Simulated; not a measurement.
Results of a calculation; reference values are marked as such.
Cm II, 95 electrons, occupied as [Rn] 5f7 7s2.

Level of theory: scalar-relativistic Kohn-Sham, PBEsol, spin-polarised, spherical densities, finite nucleus; open shells are filled with parallel spins first (spin-orbit coupling, left out, can overturn this in heavy ions); Fermi nuclear charge, rms radius 5.8153 fm (a radial shooting solver on a logarithmic mesh with Libxc functionals).

Energy parts (hartree):
part                       energy
total                 -31191.9166
kinetic                37319.6211
electron-nucleus      -79513.6489
Hartree                11504.5149
exchange-correlation    -502.4036

Orbitals (lengths in bohr, moments of r in powers of bohr):
| orbital | occ. | eigenvalue (hartree) | <r> |
|---|---|---|---|
| 1s down | 1 | -4728.500 | 0.01281 |
| 1s up | 1 | -4728.500 | 0.01281 |
| 2s up | 1 | -899.2452 | 0.05373 |
| 2s down | 1 | -899.2440 | 0.05373 |
| 2p up | 3 | -736.1040 | 0.05065 |
| 2p down | 3 | -736.1029 | 0.05065 |
| 3s up | 1 | -230.4806 | 0.1387 |
| 3s down | 1 | -230.4504 | 0.1387 |
| 3p up | 3 | -185.6349 | 0.1439 |
| 3p down | 3 | -185.6032 | 0.1439 |
| 3d up | 5 | -149.1140 | 0.1312 |
| 3d down | 5 | -149.0888 | 0.1312 |
| 4s up | 1 | -60.47159 | 0.2990 |
| 4s down | 1 | -60.45116 | 0.2990 |
| 4p up | 3 | -45.83863 | 0.3238 |
| 4p down | 3 | -45.82090 | 0.3238 |
| 4d up | 5 | -31.95619 | 0.3352 |
| 4d down | 5 | -31.93654 | 0.3351 |
| 4f up | 7 | -17.56634 | 0.3276 |
| 4f down | 7 | -17.53639 | 0.3274 |
| 5s up | 1 | -14.03526 | 0.6141 |
| 5s down | 1 | -13.93852 | 0.6125 |
| 5p up | 3 | -9.41859 | 0.6934 |
| 5p down | 3 | -9.29430 | 0.6912 |
| 5d up | 5 | -4.78533 | 0.8059 |
| 5d down | 5 | -4.63668 | 0.8034 |
| 6s up | 1 | -2.39859 | 1.338 |
| 6s down | 1 | -2.25754 | 1.353 |
| 6p up | 3 | -1.27981 | 1.657 |
| 6p down | 3 | -1.17704 | 1.695 |
| 5f up | 7 | -0.59226 | 1.204 |
| 5f down | 0 | -0.44587 | 1.254 |
| 7s up | 1 | -0.39493 | 3.424 |
| 7s down | 1 | -0.37729 | 3.526 |

The highest occupied level is 7s down at -10.267 eV. The configuration is held as typed, so some empty levels lie below it. Summed over all electrons, <r^2> = 78.17 bohr^2, which gives a Langevin (diamagnetic) susceptibility term of -61.9 x 10^-6 cm^3/mol. The density falls to 0.001 e/bohr^3 at r = 4.80 bohr. Spin moment in Bohr magnetons: 7.

The run behind this needed 0.39 s of wall time on one thread (processor not recorded).
